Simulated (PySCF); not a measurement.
Pt(PH3)2(C2H2), C2H8P2Pt (singlet state).
Z-matrix (Å and degrees, PBE0-D3(BJ)/def2-SVP geometry), rows numbered from 1:
```
Pt
P   1  2.2949
H   2  1.4228  1  120.01
H   2  1.4263  1  121.99  3  -120.71
H   2  1.4230  1  119.67  3   118.91
P   1  2.2947  2   99.55  3   124.16
H   6  1.4232  1  119.38  2   112.03
H   6  1.4262  1  122.14  2    -8.19
H   6  1.4229  1  120.15  2  -129.30
C   1  2.0464  2  148.70  3   -56.43
C  10  1.2891  1   71.63  2     0.32
H  10  1.0866  1  141.98 11   179.62
H  11  1.0867  1  142.20 10   179.66
```

The calculation used PBE0-D3(BJ)/def2-SVP geometry optimisation, gas phase, def2 core potentials past Kr in PySCF.

Masses are those of the commonest isotopes; rigid-rotor values at the optimised geometry. The values belong to one conformer.

Q: What are A, B and C (MHz)?

A: Ia = 243.73, Ib = 260.37, Ic = 494.98 u·Å²; 505379 MHz·u·Å²/I gives A = 2074, B = 1941, C = 1021 MHz.

Q: What kind of rotor is it?

A: An asymmetric top. Ray's parameter κ = (2B − A − C)/(A − C) = 0.748; −1 is the prolate and +1 the oblate limit.

Q: What does the inertial defect say?

A: Not planar: Δ = Ic − Ia − Ib = -9.11 u·Å². For a rigid frame Δ = −2 Σ m c², so Σ m c² = 4.55 u·Å² lies off the ab plane, practically all of it from hydrogen. The atom farthest from that plane is 1.15 Å away.

Q: Give the coordinates in the principal-axis frame, origin at the centre of mass.

A: The sense of each axis is arbitrary; atoms in the order of the calculation.
```tsv
atom	mass (u)	a (Å)	b (Å)	c (Å)
Pt1	194.965	-0.179	0.003	-0.002
P2	30.974	1.327	1.734	0.002
H3	1.008	1.275	2.725	-1.018
H4	1.008	2.734	1.512	-0.067
H5	1.008	1.364	2.633	1.104
P6	30.974	1.278	-1.770	0.002
H7	1.008	1.359	-2.605	1.152
H8	1.008	2.684	-1.597	-0.166
H9	1.008	1.132	-2.817	-0.950
C10	12.000	-2.129	-0.619	0.004
C11	12.000	-2.113	0.670	0.006
H12	1.008	-2.741	-1.516	0.001
H13	1.008	-2.708	1.580	0.013
```

Q: List the rotational levels J(Ka,Kc) to J = 2 (MHz).

A: Above 0(0,0):
J = 1: 1(0,1) 2962, 1(1,1) 3095, 1(1,0) 4015
J = 2: 2(0,2) 8085, 2(1,2) 8099, 2(1,1) 10859, 2(2,1) 11256, 2(2,0) 12057

Q: Predict some low-J microwave lines.

A: The dipole components are |μa| = 2.70 D, |μb| = 0.04 D, |μc| = 0.03 D. Intensities carry the squares of the components, which stand as 1.00 : 0.00 : 0.00 (a : b : c). Some of the stronger lines:

```tsv
type	branch	J(Ka,Kc)	MHz	lower level (cm⁻¹)
a	Q	4(4,0) ← 4(4,1)	483	1.329
a	Q	1(1,0) ← 1(1,1)	920	0.103
a	Q	2(1,1) ← 2(1,2)	2760	0.270
a	R	1(0,1) ← 0(0,0)	2962	0.000
a	Q	3(1,2) ← 3(1,3)	4874	0.507
a	R	2(0,2) ← 1(0,1)	5123	0.099
a	R	2(1,1) ← 1(1,0)	6844	0.134
a	R	3(1,3) ← 2(1,2)	7104	0.270
a	R	3(2,2) ← 2(2,1)	8886	0.375
a	R	3(1,2) ← 2(1,1)	9218	0.362
a	R	3(2,1) ← 2(2,0)	10655	0.402
a	R	4(1,3) ← 3(1,2)	11155	0.670
a	R	4(3,2) ← 3(3,1)	12704	0.784
```

Stationary, but not proved a minimum. Zero-point vibration and centrifugal distortion are left out. A rigid rotor knows nothing of internal rotation, which can split or shift real lines.

Timing: the PBE0-D3(BJ)/def2-SVP geometry optimisation behind this (13 atoms in its input) took 2.7 min of wall time on one thread of Arm Neoverse V2, with a peak memory of 0.51 GiB. The host was shared, so the time is rough.
